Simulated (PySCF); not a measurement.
Two species compared at the same levels of theory.

First species: C7H13O2P.
Numbering: `[CH3:1]/[CH:2]=[CH:3]/[P@:4](=[O:5])([OH:6])[CH:7]1[CH2:8][CH2:9][CH2:10]1` (hydrogens: H11, H12, H13 on C1; H14 on C2; H15 on C3; H16 on O6; H17 on C7; H18, H19 on C8; H20, H21 on C9; H22, H23 on C10)

Second species: C₉H₁₁P.
Z-matrix (Å and degrees, GFN2-xTB geometry), rows numbered from 1:
```
C 
C   1  1.5030
C   2  1.3809  1  118.74
C   3  1.3924  2  125.63  1  -179.84
C   4  1.4787  3  118.20  2   179.88
C   5  1.5076  4  121.44  3  -144.49
C   6  1.4915  5   60.35  4  -110.24
C   4  1.3934  3  120.65  2    -0.13
C   8  1.3754  4  123.80  3    -0.10
P   9  1.7324  8  126.12  4     0.21
H   1  1.0901  2  110.47  3   -60.16
H   1  1.0900  2  110.47  3    59.10
H   1  1.0882  2  110.77  3   179.44
H   3  1.0851  2  116.99  1     0.17
H   5  1.0843  4  113.18  3     0.14
H   6  1.0796  5  117.73  7  -108.85
H   6  1.0794  5  118.00  7   108.83
H   7  1.0794  5  117.92  6  -108.85
H   7  1.0794  5  117.80  6   108.85
H   8  1.0819  4  118.65  3   179.89
H   9  1.0837  8  118.08  4  -179.85
```

Levels: PBE0/pcSseg-1 for dipole moment, HOMO energy, LUMO energy and HOMO–LUMO gap; GFN2-xTB for rotational constant A and rotational constant C. Geometries: GFN2-xTB. All species are isolated and taken at one optimised geometry, non-relativistic unless stated. Electronic properties by PySCF.

Dipoles, sizes and rotational constants follow the conformer. The torsions of the flexible species, by atom-mapped SMILES:
- `[CH3:1]/[CH:2]=[CH:3]/[P@:4](=[O:5])([OH:6])[CH:7]1[CH2:8][CH2:9][CH2:10]1`: C2–C3–P4–O5 1°, C3–P4–C7–C8 -169°, H–O6–P4–C3 112°
- `[CH3:1][c:2]1[cH:3][c:4]([CH:5]2[CH2:6][CH2:7]2)[cH:8][cH:9][p:10]1`: C3–C4–C5–C6 -144°

Values for the first species:

| Item | Value |
| --- | --- |
| Dipole moment | 2.45 D |
| HOMO energy | -7.67 eV |
| LUMO energy | -0.39 eV |
| HOMO–LUMO gap | 7.28 eV |
| Rotational constant A | 1.886 GHz |
| Rotational constant C | 0.642 GHz |

Problem. Estimate the same properties for the second species, and the change in each.

Solution. 
```json
{"property": "dipole moment", "first": "2.45 D", "second": "2.39 D", "second less first": "-0.06 D"}
{"property": "HOMO energy", "first": "-7.67 eV", "second": "-6.51 eV", "second less first": "+1.16 eV"}
{"property": "LUMO energy", "first": "-0.39 eV", "second": "-1.22 eV", "second less first": "-0.83 eV"}
{"property": "HOMO–LUMO gap", "first": "7.28 eV", "second": "5.29 eV", "second less first": "-1.99 eV"}
{"property": "rotational constant A", "first": "1.886 GHz", "second": "2.465 GHz", "second less first": "+0.579 GHz"}
{"property": "rotational constant C", "first": "0.642 GHz", "second": "0.584 GHz", "second less first": "-0.058 GHz"}
```

On the first: The dipole equals about 8.2 × 10⁻³⁰ C·m (1 D = 3.33564 × 10⁻³⁰ C·m). A dipole of 2.45 D is allowed in C1, and pure rotational transitions are dipole-allowed.

On the second: The dipole matches unit charges of opposite sign 0.50 Å apart (1 e·Å = 4.8032 D). A dipole of 2.39 D is allowed in Cs, and pure rotational transitions are dipole-allowed.

Timing: of two timed runs behind this (PBE0/pcSseg-1 NMR shielding; inputs of 21 to 23 atoms), the shorter took 80 s of wall time and the longer 2.6 min, on one thread of Arm Neoverse N1 (where recorded). Some hosts were shared with other jobs, which can slow a run.
